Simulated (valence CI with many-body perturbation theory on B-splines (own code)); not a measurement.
Cm14+: electric-dipole lines

Method: relativistic CI+MBPT: four valence electrons over a frozen Dirac-Fock core [Xe] 4f14 5d10, a basis of 8 s, 8 p, 9 d, 9 f, 6 g, 3 h, 2 i functions for each j, with the one-electron correlation potential Σ1, the two-electron term Σ2, the three-electron term Σ3, Breit, model QED; selected CI, second order for the rest, scaled by the run's own slope (own B-spline code, finite nucleus).

No measured levels were compared; by estimate terms of the open shell hold to a few per cent of their energy, and close levels can change places; configurations with another count of f electrons can be misplaced by thousands of cm⁻¹. Core correlation moves these levels by up to 30000 cm⁻¹, and in measured spectra 5 to 20 % of such shifts remained as error; rates that hang on mixing are uncertain with them.

Lines 201 to 232 of 232 in falling wavelength, among levels below 44.701 eV, chosen from the strongest by gf and those to the six lowest levels. Wavelengths and rates use the calculated energies, so an error of 3000 cm⁻¹ moves a line at 35.67 nm by 1.1 % and its rate by three times that or more. Electric multipoles are in the length gauge, E1 and E2 with the static RPA response of the core. Weak lines are less certain than strong ones. Lines between different terms over intervals too small for the method are left out, as are lines whose strength nearly cancels. Where a level lies close to another of its J and parity, the split of strength between their lines is uncertain. The highest levels of a list are the least certain.

Levels are named by their leading jj configuration (3d3/2^4 stands for four electrons in 3d with j = 3/2), which in mixed levels can hold well under half, so a name can repeat and another be missing. Letters in brackets count levels of one name in rising energy.

```tsv
λ vac (nm)	Upper	Lower	A (s⁻¹)	S (a.u.) with core polarisation	S without
35.67	(5f5/2 5f7/2 6s 6p1/2) J=1 [a]	(5f5/2 6s^2 6p1/2) J=2	8.65e+06	5.81e-04	8.26e-04
35.54	(5f5/2 5f7/2 6s 6p1/2) J=3 [d]	(5f7/2 6s^2 6p1/2) J=4	5.19e+06	8.04e-04	1.10e-03
35.42	(5f5/2 5f7/2 6s 6p1/2) J=5 [d]	(5f7/2 6s^2 6p1/2) J=4	6.10e+07	1.47e-02	2.02e-02
35.36	(5f5/2 5f7/2 6s 6p1/2) J=2 [a]	(5f5/2 6s^2 6p1/2) J=3	1.21e+05	1.32e-05	1.28e-05
35.28	(5f5/2 5f7/2 6s 6p1/2) J=3 [b]	(5f5/2 6s^2 6p1/2) J=2	3.72e+07	5.64e-03	8.27e-03
35.25	(5f5/2 5f7/2 6s 6p1/2) J=3 [d]	(5f7/2 6s^2 6p1/2) J=3	1.09e+07	1.64e-03	2.41e-03
35.16	(5f7/2^2 6s 6p1/2) J=5	(5f7/2 6s^2 6p1/2) J=4	6.23e+04	1.47e-05	2.83e-05
35.12	(5f7/2^2 6s 6p1/2) J=2 [a]	(5f7/2 6s^2 6p1/2) J=3	3.25e+06	3.48e-04	4.74e-04
34.96	(5f5/2 5f7/2 6s 6p1/2) J=4 [b]	(5f5/2 6s^2 6p1/2) J=3	1.97e+07	3.73e-03	5.50e-03
34.79	(5f5/2 5f7/2 6s 6p1/2) J=2 [b]	(5f5/2 6s^2 6p1/2) J=2	8.32e+05	8.65e-05	1.12e-04
34.67	(5f5/2 5f7/2 6s 6p1/2) J=3 [c]	(5f5/2 6s^2 6p1/2) J=2	2.00e+07	2.88e-03	4.39e-03
34.60	(5f5/2^2 6s 6p1/2) J=1 [b]	(5f5/2 6s^2 6p1/2) J=2	3.59e+07	2.20e-03	3.06e-03
34.51	(5f5/2 5f7/2 6s 6p1/2) J=4 [c]	(5f5/2 6s^2 6p1/2) J=3	1.43e+07	2.62e-03	3.73e-03
34.47	(5f7/2^2 6s 6p1/2) J=2 [b]	(5f7/2 6s^2 6p1/2) J=3	2.27e+07	2.30e-03	3.29e-03
34.33	(5f5/2 5f7/2 6s 6p1/2) J=2 [c]	(5f5/2 6s^2 6p1/2) J=2	8.44e+06	8.43e-04	1.23e-03
34.31	(5f5/2 5f7/2 6s 6p1/2) J=3 [b]	(5f5/2 6s^2 6p1/2) J=3	2.32e+07	3.24e-03	4.58e-03
33.92	(5f5/2 5f7/2 6s 6p1/2) J=4 [d]	(5f5/2 6s^2 6p1/2) J=3	1.08e+08	1.87e-02	2.67e-02
33.85	(5f5/2 5f7/2 6s 6p1/2) J=1 [b]	(5f5/2 6s^2 6p1/2) J=2	7.93e+06	4.56e-04	6.18e-04
33.84	(5f5/2 5f7/2 6s 6p1/2) J=2 [b]	(5f5/2 6s^2 6p1/2) J=3	6.14e+06	5.87e-04	8.26e-04
33.81	(5f5/2 5f7/2 6s 6p1/2) J=3 [d]	(5f5/2 6s^2 6p1/2) J=2	1.35e+06	1.80e-04	2.78e-04
33.79	(5f7/2^2 6s 6p1/2) J=4	(5f5/2 6s^2 6p1/2) J=3	2.88e+05	4.93e-05	7.22e-05
33.72	(5f5/2 5f7/2 6s 6p1/2) J=3 [c]	(5f5/2 6s^2 6p1/2) J=3	8.95e+07	1.19e-02	1.71e-02
33.70	(5f7/2^2 6s 6p1/2) J=2 [a]	(5f5/2 6s^2 6p1/2) J=2	2.46e+07	2.32e-03	3.21e-03
33.41	(5f5/2 5f7/2 6s 6p1/2) J=2 [c]	(5f5/2 6s^2 6p1/2) J=3	8.31e+06	7.65e-04	1.04e-03
33.09	(5f7/2^2 6s 6p1/2) J=2 [b]	(5f5/2 6s^2 6p1/2) J=2	1.10e+05	9.81e-06	9.08e-06
32.91	(5f5/2 5f7/2 6s 6p1/2) J=3 [d]	(5f5/2 6s^2 6p1/2) J=3	3.12e+04	3.85e-06	5.97e-06
32.80	(5f7/2^2 6s 6p1/2) J=2 [a]	(5f5/2 6s^2 6p1/2) J=3	7.11e+06	6.19e-04	7.97e-04
32.23	(5f7/2^2 6s 6p1/2) J=2 [b]	(5f5/2 6s^2 6p1/2) J=3	1.89e+07	1.56e-03	2.15e-03
31.14	(5f5/2^2 6s 6p1/2) J=1 [a]	(6s^2 6p1/2^2) J=0	9.40e+07	4.20e-03	6.01e-03
29.71	(5f5/2 5f7/2 6s 6p1/2) J=1 [a]	(6s^2 6p1/2^2) J=0	1.73e+06	6.72e-05	9.96e-05
28.96	(5f5/2^2 6s 6p1/2) J=1 [b]	(6s^2 6p1/2^2) J=0	1.64e+07	5.90e-04	8.52e-04
28.44	(5f5/2 5f7/2 6s 6p1/2) J=1 [b]	(6s^2 6p1/2^2) J=0	9.05e+08	3.08e-02	4.43e-02
```

Cost: the run behind this took 7.3 min of wall time on one thread of Intel Xeon at 2.3 GHz. The host was shared with other jobs, which can slow a run.
